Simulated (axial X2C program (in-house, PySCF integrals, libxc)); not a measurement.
# Ω levels of IBhI⁺ from open-shell CI on d4 s0 p(π)0

Computed with an in-house all-electron X2C program for linear molecules (integrals from PySCF): two-component X2C with atomic mean-field Coulomb and Gaunt terms, basis I dyall-v3z, Bh dyall-v3z (cores contracted in-house). Orbitals come from Hartree–Fock averaged over the configuration Bh d4 s0 p(π)0; CI then distributes these electrons over the d, s, p(π) shells of Bh. The speed of light was multiplied by 1.3, so these are model numbers.

I–Bh–I held linear, both bonds 2.670 Å (near the minimum of the configuration average).

Active spinors (ω > 0):

```csv
shell,ω,ε (eV),character
d,3/2,-11.57,97% Bh d
d,5/2,-10.75,100% Bh d
d,1/2,-10.72,"59% Bh d, 22% Bh s, 16% I p"
d,1/2,-10.03,"71% Bh d, 14% I p, 10% Bh s"
d,3/2,-9.77,"74% Bh d, 20% I p"
s,1/2,-0.78,"63% Bh s, 26% I d, 4% Bh d"
p(π),1/2,-3.19,"79% Bh p, 8% I d, 7% Bh f"
p(π),3/2,-2.84,"81% Bh p, 8% Bh f"
```

Lowest levels of this model:

```
Ω  energy (cm⁻¹)     g∥  configuration
0              0   0.00        100% d4
1           1217   4.65        100% d4
0           1727   0.00        100% d4
1           2285   3.23        100% d4
2           3382   5.95        100% d4
3           4188   9.58        100% d4
2           7123   6.85        100% d4
0           8065   0.00        100% d4
1           8139   3.63        100% d4
0          10177   0.00        100% d4
3          10984   6.89        100% d4
1          11888   2.26        100% d4
2          12177   5.46        100% d4
0          12423   0.00        100% d4
2          13366   2.75        100% d4
0          14094   0.00        100% d4
4          14678   8.43        100% d4
3          14752   7.30        100% d4
4          14899   9.89        100% d4
0          15673   0.00        100% d4
0          15949   0.00        100% d4
3          17465   6.87        100% d4
4          17533   8.41        100% d4
5          18216  10.21        100% d4
6          20323  13.67        100% d4
5          21313  11.05        100% d4
4          21915   8.14        100% d4
5          25557  10.90        100% d4
```

g∥ is the magnitude of 2⟨Lz + ge Sz⟩ for the +Ω component.

This point took 18 s on 1 thread of Arm Neoverse V2, on a shared host.

Dynamic correlation is missing, so gaps between terms are too wide and other configurations may lie lower; the lowest level listed is that of this model, not necessarily the ground state. For d shells the ligand-field splittings (σ, π, δ) and their order can be off by a thousand cm⁻¹ or more. At most 4 roots were kept for each Ω > 0 (twice that for Ω = 0) within 3.2 eV of the lowest, so higher up levels can be missing between those listed; levels with Ω > 0 are doubly degenerate and listed once, Ω = 0 levels singly. The open spinors mix strongly with ligand orbitals, which this small active space describes poorly. Some active spinors are only partly of the character that their shell is named for, so the shell names and counts are nominal. States that fill the shells left empty in the average are placed too high. The molecule was held linear; bending was not examined.
